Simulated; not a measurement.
Reactions of C4H8Si (`CC#CC[SiH3]`).

Computed with an electronic-structure code on PBE0-D4/def2-TZVP structures; ΔE is electronic, products minus reactants. CCSD(T)/CBS adds triple-zeta CCSD(T) − MP2 to the extrapolated MP2 energy (def2 sets, frozen cores). This one scheme is used for every species. def2 core potentials past Kr. For Ge, Mg, Te outer-core shells are correlated without core-valence functions, which leaves a few kJ/mol of doubt a bond. Scalar relativity is left out up to krypton. Each species was taken in one conformer, which may not be the lowest.

Order these by ΔE at CCSD(T)/CBS, lowest first. (An estimate is asked.)
A. `CC#CC[SiH3]` + `F[SiH2]N[SiH3]` → `F[SiH2]N([SiH3])[SiH3]` + `CC#CC`
B. `CC#CC[SiH3]` + `[OH][AlH2]` → `[AlH2][O]C[SiH3]` + `C#CC`
C. `CC#CC[SiH3]` + `C#C[SiH2][AlH2]` → `C#C[SiH2][AlH][SiH3]` + `CC#CC`
D. `CC#CC[SiH3]` + `[SiH3][TeH]` → `[SiH3][SiH2][TeH]` + `CC#CC`
E. `CC#CC[SiH3]` + `OBF` → `FBO[SiH3]` + `CC#CC`
F. `CC#CC[SiH3]` + `[OH][Mg][OH]` → `C[O][Mg][OH]` + `C#CC[SiH3]`
G. `CC#CC[SiH3]` + `[OH][GeH2][SiH3]` → `[SiH3][O][GeH2][SiH3]` + `CC#CC`
H. `CC#CC[SiH3]` + `N[SiH](F)S` → `CS[SiH](N)F` + `C#CC[SiH3]`

G (-25.9 kcal/mol), E (-21.2 kcal/mol), A (-14.0 kcal/mol), C (-6.9 kcal/mol), D (-2.8 kcal/mol), H (+7.6 kcal/mol), F (+18.6 kcal/mol), B (+22.1 kcal/mol).

Largest T1 diagnostic: 0.015, for `C#C[SiH2][AlH][SiH3]`.

Wall-clock times of runs on species here: PBE0-D4/def2-TZVP vibrational analysis (18 runs), 14 s to 4.1 min each. They ran on 2 to 4 threads of various AMD EPYC and Arm Neoverse processors (where recorded), plus one NVIDIA H100 GPU for one of the runs. Some shared hosts and GPUs; development build.
